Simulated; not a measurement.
**A geometry optimisation of CH2AlInO+ with BLYP-D3(BJ)/def2-SVP**

The starting geometry of this gas-phase doublet was optimised with GFN2-xTB.

| atom | x (Å) | y (Å) | z (Å) |
| --- | --- | --- | --- |
| C | -0.7798 | -0.0767 | -0.9648 |
| Al | 0.0064 | 0.4361 | 0.7959 |
| In | -1.4469 | -3.1791 | -0.5255 |
| O | -0.6328 | -1.0467 | 0.1407 |
| H | -1.8238 | 0.1052 | -1.2158 |
| H | -0.1712 | -0.3416 | -1.8280 |

Predict what becomes of its bonds when it is optimised with BLYP-D3(BJ)/def2-SVP.

A bond breaks, giving a structure given below by its coordinates. Distances that change by over a tenth: In3–O4 (2.38 → 3.05 Å). Contacts that open: C1–Al2 (2.00 → 3.10 Å).

The energy falls by 0.60 eV over 23 steps:

```
step  E − E(last) (eV)
   1             0.598
   3             0.439
   6             0.333
   8             0.288
  11             0.106
  13             0.033
  16             0.002
  18             0.001
  21             0.000
  23             0.000
```

Final geometry (Å):

```xyz
6

C    -0.9519   -0.4615   -1.1498
Al    0.2823    0.4020    1.5640
In   -1.5171   -3.1087   -0.7618
O    -0.4708   -0.3780    0.0914
H    -1.9598   -0.0468   -1.3511
H    -0.2308   -0.5096   -1.9901
```

Frequencies at the end are all real (lowest 27 cm⁻¹). Open shells are spin-unrestricted. Atoms past krypton carry core potentials, without spin–orbit terms. Run with an electronic-structure code, 2 min on 1 thread of Arm Neoverse V1 (shared host).
